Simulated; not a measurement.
All-electron atom: Ge4+ in [Ar] 3d10.

Calculated with a radial shooting solver on a logarithmic mesh with Libxc functionals: scalar-relativistic Kohn-Sham, BP86, spin-polarised, spherical densities, point nucleus.

Energy parts (hartree):
| part | energy |
|---|---|
| total | -2095.59170 |
| kinetic | 2133.66712 |
| electron-nucleus | -4999.15595 |
| Hartree | 848.82540 |
| exchange-correlation | -78.92827 |

Orbitals (lengths in bohr, moments of r in powers of bohr; r(90%) holds 90 % of the orbital's charge):
orbital  occ.  eigenvalue (hartree)  r(90%)     <r^2>       <r^4>
1s          2             -404.7781  0.0840  0.002972  0.00002273
2s          2             -52.23634   0.325   0.05202    0.004689
2p          6             -45.87763   0.300   0.04134    0.003439
3s          2              -7.99939   0.933    0.4486      0.3237
3p          6              -6.05558   0.992    0.4901      0.4140
3d         10              -2.86982    1.20    0.6449      0.9366

The highest occupied level is 3d at -78.092 eV. Summed over all electrons, <r^2> = 10.64 bohr^2, which gives a Langevin (diamagnetic) susceptibility term of -8.43 x 10^-6 cm^3/mol.

Time and hardware: the run behind this took 0.14 s of wall time on one thread (processor not recorded).
